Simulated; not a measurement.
Gas-phase electronic energies from the program, PBE0-D4/def2-TZVP geometries. CCSD(T)/CBS adds triple-zeta CCSD(T) − MP2 to the extrapolated MP2 energy (def2 sets, frozen cores). This one scheme is used for every species. Functionals use def2-TZVPP. def2 core potentials past Kr. For I outer-core shells are correlated without core-valence functions, which leaves a few kJ/mol of doubt a bond.

Reaction (ligand exchange at the Si–I bond): `C[Si](F)(F)I` + H–F → `C[Si](F)(F)F` + HI

```tsv
level	ΔE (kJ/mol)
B97M-V	-89.6
r2SCANh-D4	-78.6
CAM-B3LYP-D4	-88.1
B2PLYP	-84.8
r2SCANh	-80.1
RPA@PBE/def2-TZVPP	-86.6
CCSD/def2-SVP	-87.8
CCSD/CBS(def2)	-77.0
```

**Question.** What does CCSD(T)/CBS give? (Best estimate.)

**Answer.** The program gave: -72.8 kJ/mol. The listed levels differ from it by -16.8, -5.8, -15.3, -12.0, -7.3, -13.8, -15.0, -4.2 kJ/mol.

Largest T1 diagnostic among the species: 0.011.

At CCSD(T), def2-SVP lies −12.7 kJ/mol from the extrapolated value and def2-TZVPP −10.3 kJ/mol. From BLYP to BHLYP (50 % exact exchange), in def2-TZVPP and without D4, ΔE moves by −5.9 kJ/mol.

CCSD(T)/CBS has its own doubt, a few kJ/mol and more with outer-core shells, so smaller differences from it don't rank the levels.

Wall times of runs on species here (2 to 8 atoms): CAM-B3LYP-D4/def2-TZVPP single point (4 runs), 0.2 to 2.2 s each; PBE0-D4/def2-TZVP vibrational analysis (4 runs), 1.2 to 71 s each. They ran on 2 to 4 threads of AMD EPYC 9B45 (where recorded). Some hosts were shared, and the program was a development build.
